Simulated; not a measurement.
A set of 12 reactions (substitution), with CCSD(T)/CBS values in kJ/mol:

```tsv
reaction	ΔE
`C=CN(C)C` + `C[O][Sn][OH]` → `C[O][Sn][O]C` + `C=CNC`	50.0
`C[SiH]1[O][Al]1[OH]` + `[SiH3][SiH2][TeH]` → `C[Te][SiH2][SiH3]` + `[OH][Al]1[O][SiH2]1`	39.3
`S[CH2][ZnH]` + HCl → `Cl[CH2][ZnH]` + H₂S	13.8
`CC1(F)OCO1` + `BN[SiH2]O` → `BN[SiH2]OC` + `FC1OCO1`	93.6
`C[CH](C)[Ge][NH2]` + `C[CH2][Mg][OH]` → `C[CH2][Mg][O]C` + `C[CH2][Ge][NH2]`	56.8
`C[Si](C)(F)F` + `[NH2][GeH3]` → `C[NH][GeH3]` + `C[SiH](F)F`	95.3
`BBC(=N)O` + CH₃NH₂ → `CNC(=N)O` + `BB`	-8.6
`C=C[SiH](Cl)C=C` + `C[SiH2][TeH]` → `C=C[Te][SiH2]C` + `C=C[SiH2]Cl`	38.8
`[F][Zn][CH]1CO1` + H–F → `FC1CO1` + `[F][ZnH]`	30.0
`N=CC(N)=O` + NH₃ → `NC(N)=O` + `C=N`	4.7
`C[SiH](S)N[SiH3]` + `CCCCS` → `CCCCSC` + `[SiH3]N[SiH2]S`	54.2
`C=C=C(C)S` + `[OH][Sc]([OH])[OH]` → `C[O][Sc]([OH])[OH]` + `C=C=CS`	64.5
```

Gas-phase electronic energies from the program, PBE0-D4/def2-TZVP geometries. CBS: MP2 limit from def2 TZ/QZ plus the TZ coupled-cluster correction, frozen cores. This one scheme is used for every species. Functionals use def2-TZVPP. B3LYP here is the variant with VWN-RPA as its local correlation; programs differ in this. Elements past krypton have def2 core potentials. For Ge, Mg, Sc, Sn, Te outer-core shells are correlated without core-valence functions, which leaves a few kJ/mol of doubt a bond. Scalar relativity is left out up to krypton. One conformer a species, not always the lowest.

(1) Give the mean, mean absolute and largest difference (level minus CCSD(T)/CBS, kJ/mol) for: r2SCAN-D4, PBE0-D4, B3LYP-D4, ωB97X-V, ωB97M-V, r2SCAN, PBE0, B3LYP, HF/def2-TZVPP, CCSD/def2-TZVPP, HF/def2-QZVPP, MP2/def2-QZVPP, SCS-MP2/def2-QZVPP, HF/CBS(def2). (An estimate is asked.)

The largest T1 diagnostic in the set is 0.018, for `[F][ZnH]` (customary mark 0.02).

CCSD(T)/CBS is a level of theory with its own doubt, and the functionals carry their triple-zeta basis error, so these figures describe this set and don't rank the functionals.

Answers

(1) The calculation gave: 
```csv
level,mean,mean absolute,largest
r2SCAN-D4,-2.3,5.3,-19.1
PBE0-D4,-2.6,4.5,-14.3
B3LYP-D4,-5.2,5.9,-17.1
ωB97X-V,-4.7,6.4,-22.1
ωB97M-V,-2.0,5.1,-19.1
r2SCAN,-2.6,5.6,-19.8
PBE0,-3.7,5.8,-16.7
B3LYP,-7.3,8.6,-21.4
HF/def2-TZVPP,-11.9,14.7,-39.9
CCSD/def2-TZVPP,-2.1,3.7,-10.7
HF/def2-QZVPP,-12.1,14.8,-39.1
MP2/def2-QZVPP,2.7,4.2,10.6
SCS-MP2/def2-QZVPP,-1.4,1.7,-3.6
HF/CBS(def2),-12.1,14.8,-39.0
```

Wall-clock times of runs on species here (2 to 18 atoms): PBE0-D4/def2-TZVPP single point (48 runs), 0.15 to 7.5 s each on 2 to 8 threads, plus one NVIDIA H100 GPU for 4 of the runs; wB97X-V/def2-TZVPP single point (48 runs), 0.4 to 13 s each on 2 to 8 threads, plus one NVIDIA H100 GPU for 4 of the runs; MP2/def2-QZVPP single point (38 runs), 3.2 to 45 s each on 2 to 8 threads, plus one NVIDIA H100 GPU for 4 of the runs; PBE0-D4/def2-TZVP vibrational analysis (38 runs), 1.2 s to 4.7 min each on 2 to 8 threads, plus one NVIDIA H100 GPU for one of the runs. They ran on various AMD EPYC, Arm Neoverse and Intel Xeon processors (where recorded). Some hosts and some GPUs were shared with other jobs. The program was a development build.
